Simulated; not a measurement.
Results of a calculation; reference values are marked as such.
Kr, 36 electrons, occupied as [Ar] 3d10 4p6 4d2 (not the ground configuration).

Code: a radial shooting solver on a logarithmic mesh with Libxc functionals. Model: Dirac Kohn-Sham, PBE, spin-unpolarised, spherical densities, finite nucleus; open shells fill j = l - 1/2 first; Fermi nuclear charge, rms radius 4.1884 fm.

Energy parts (hartree):
part                       energy
total                 -2788.33222
kinetic                2863.27896
electron-nucleus      -6721.68953
Hartree                1166.12275
exchange-correlation    -96.04440

Orbitals (lengths in bohr, moments of r in powers of bohr; r(max) is where P^2 peaks; r(90%) holds 90 % of the orbital's charge):
| orbital | occ. | eigenvalue (hartree) | r(90%) | <r^2> | r(max) | <r> | small-component weight |
|---|---|---|---|---|---|---|---|
| 1s1/2 | 2 | -520.6491 | 0.0742 | 0.002318 | 0.02708 | 0.04148 | 1.71e-02 |
| 2s1/2 | 2 | -68.99313 | 0.284 | 0.03965 | 0.1543 | 0.1832 | 3.39e-03 |
| 2p1/2 | 2 | -62.39826 | 0.257 | 0.03039 | 0.1211 | 0.1573 | 3.39e-03 |
| 2p3/2 | 4 | -60.41979 | 0.263 | 0.03182 | 0.1244 | 0.1613 | 3.30e-03 |
| 3s1/2 | 2 | -10.20199 | 0.788 | 0.3228 | 0.4671 | 0.5299 | 8.31e-04 |
| 3p1/2 | 2 | -7.87225 | 0.812 | 0.3324 | 0.4574 | 0.5329 | 7.79e-04 |
| 3p3/2 | 4 | -7.58094 | 0.828 | 0.3453 | 0.4662 | 0.5433 | 7.56e-04 |
| 3d3/2 | 4 | -3.51988 | 0.902 | 0.3738 | 0.4095 | 0.5513 | 6.39e-04 |
| 3d5/2 | 6 | -3.47180 | 0.908 | 0.3789 | 0.4122 | 0.5551 | 6.32e-04 |
| 4s1/2 | 0 | -1.21598 | 2.21 | 2.571 | 1.312 | 1.503 | 1.45e-04 |
| 4p1/2 | 2 | -0.68306 | 2.61 | 3.483 | 1.465 | 1.737 | 1.10e-04 |
| 4p3/2 | 4 | -0.65391 | 2.66 | 3.622 | 1.493 | 1.771 | 1.06e-04 |
| 4d3/2 | 2 | -0.03393 | 7.91 | 26.49 | 2.556 | 4.466 | 2.28e-05 |
| 4d5/2 | 0 | -0.03303 | 8.03 | 27.26 | 2.585 | 4.531 | 2.22e-05 |
| 5p1/2 | 0 | -0.04302 | 10.5 | 54.77 | 5.661 | 6.880 | 7.37e-06 |
| 5p3/2 | 0 | -0.04159 | 10.6 | 56.71 | 5.766 | 7.004 | 7.10e-06 |

The highest occupied level is 4d3/2 at -0.923 eV. The configuration is held as typed, so some empty levels lie below it. The electron density at the nucleus is 4.933e+04 e/bohr^3. Summed over all electrons, <r^2> = 81.17 bohr^2, which gives a Langevin (diamagnetic) susceptibility term of -64.3 x 10^-6 cm^3/mol. The density falls to 0.001 e/bohr^3 at r = 4.77 bohr.

The calculation behind this took 0.11 s of wall time on one thread (processor not recorded).
